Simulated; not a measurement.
C3H4OSi, SMILES `C=C=C1O[SiH2]1`. Charge 0, multiplicity 1.

```xyz
9

C    -0.2796   -0.2556    2.2662
C    -0.1733   -0.2002    0.9687
C    -0.0374   -0.0920   -0.3080
O    -0.4743   -0.9192   -1.3833
Si    0.3621    0.4216   -1.9598
H     0.4639   -0.7625    2.8749
H    -1.1209    0.1949    2.7855
H    -0.4275    1.4412   -2.6805
H     1.6870    0.1718   -2.5637
```

(1) What are the harmonic wavenumbers in cm⁻¹ at PBE0-D4/def2-TZVP (finite differences of forces, unscaled)? (An estimate is asked.)

(2) Is this a minimum?

(3) Give the ideal-gas thermochemistry at 298.15 K and 1 bar (rigid rotor, harmonic oscillator; point group Cs, symmetry number 1).

(4) And at 400, 500, 600, 800 and 1000 K?

(5) Rotational constants (cm⁻¹)?

Results:

(1) The calculation gave: 172, 182, 329, 502, 545, 629, 631, 644, 669, 781, 904, 945, 998, 1019, 1334, 1501, 2096, 2261, 2281, 3129, 3204.

(2) Yes, all 21 modes are real.

(3) Zero-point energy 148.1 kJ/mol; H(298) − E = 165.4 kJ/mol; entropy 311.7 J/(mol·K), of which translation 164.1, rotation 108.2, vibration 39.4; G(298) − E = 72.4 kJ/mol.

(4) 
| T (K) | H − E (kJ/mol) | S (J/mol/K) | G − E (kJ/mol) |
| --- | --- | --- | --- |
| 400 | 175.8 | 341.7 | 39.1 |
| 500 | 187.8 | 368.3 | 3.6 |
| 600 | 201.1 | 392.5 | -34.4 |
| 800 | 230.6 | 434.8 | -117.3 |
| 1000 | 263.0 | 470.9 | -208.0 |

(5) 0.577, 0.07252, 0.06688.

Wall-clock times of runs on this molecule (9 atoms): PBE0-D4/def2-TZVP relaxation, 45 s; PBE0-D4/def2-TZVP vibrational analysis, 2.3 min. They ran on 2 threads of Arm Neoverse V2. The hosts were shared with other jobs. The program was a development build.
